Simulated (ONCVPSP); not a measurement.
# PBE ONCV dataset for Au, fully relativistic all-electron reference.

```json
{
 "Element": "gold",
 "Generator": "ONCVPSP 4.0.1",
 "Type": "optimised norm-conserving Vanderbilt (ONCV)",
 "Functional": "PBE",
 "Relativity": "fully relativistic",
 "Frozen core": "[Kr] 4d10 4f14",
 "Valence charge": "19",
 "Reference configuration": "5s2 5p6 5d8 (charge +3)",
 "Partial waves": "5s: rc 1.35 bohr, ncon 3, nbas 6, qcut 9.3 1/bohr, local; 5p: rc 1.80 bohr, ncon 5, nbas 9, qcut 6.6 1/bohr, 2 projectors, debl 3.5 Ha; 5d: rc 1.85 bohr, ncon 5, nbas 9, qcut 9.1 1/bohr, 2 projectors, debl 1.6 Ha",
 "Local potential": "the s channel",
 "Core correction": "none"
}
```

Open shells are filled in proportion to 2j + 1.

In the p channel the program set the typed energies aside and used -3.347, 0.050 Ha (j = l + 1/2; the other j can differ).

All-electron outer shells of the reference configuration (PBE, scalar-relativistic, ld1.x):

```csv
shell,level (eV),outermost node (bohr),outermost maximum (bohr)
4f,-117.74,–,0.37
5p,-95.68,0.52,0.96
5d,-40.63,0.56,1.18
```

What the tests gave:

- Cutoffs needed: 32 Ha and 37 Ha (the cutoffs (Ha) at which the residual kinetic energy of the hardest occupied pseudo-wave falls to 1 and 0.1 mHa per electron)
- Ghost test: no bound ghost flagged; no localised positive-energy state flagged
- Largest excitation error: +1554 meV (all-electron minus pseudo) for 5s2 5p6 5d9 6s2, out of 4 test configurations

Generation and tests took about 6.4 s on one core of a shared server CPU.
